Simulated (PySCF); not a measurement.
MP2, SCS-MP2 and SOS-MP2 from spin components

System: chlorobenzene (C$_{6}$H$_{5}$Cl), singlet, at a GFN2-xTB geometry. Level: PySCF with MP2/STO-3G. Sums are taken with unrounded values, so a last digit can differ.

Here is a job for PySCF.
```python
from pyscf import gto, scf, mp

mol = gto.M(
    atom='''
Cl    2.230833    0.178301    0.001666
C     0.505653    0.040415    0.000378
C    -0.270115    1.188040    0.019311
C    -1.649225    1.070452    0.018162
C    -2.244936   -0.179428   -0.001677
C    -1.458233   -1.318817   -0.020483
C    -0.077952   -1.215859   -0.019571
H     0.201293    2.158229    0.034705
H    -2.258747    1.961460    0.032865
H    -3.320984   -0.265432   -0.002481
H    -1.918469   -2.295326   -0.035985
H     0.541595   -2.098853   -0.034150
''',
    basis='sto-3g',
    charge=0,
    spin=0,
    verbose=3,
)

mf = scf.RHF(mol)
mf.kernel()

pt = mp.MP2(mf)
pt.kernel()
print('E(MP2) = %.10f' % pt.e_tot)
```

It gave an SCF energy of -681.893758 Eh, a same-spin correlation energy of -0.074136 Eh and an opposite-spin one of -0.280705 Eh.

Problem. Work out the MP2, SCS-MP2 (6/5 and 1/3) and SOS-MP2 (1.3 and 0) correlation and total energies.

Solution. MP2: -0.280705 + (-0.074136) = -0.354842 Eh, total -682.248600 Eh, as the program printed. SCS-MP2: 1.2 × (-0.280705) + (-0.074136)/3 = -0.361559 Eh, total -682.255316 Eh. SOS-MP2: 1.3 × (-0.280705) = -0.364917 Eh, total -682.258675 Eh. Opposite spins carry 79 % of the MP2 correlation; same-spin pairs are already kept apart by exchange.
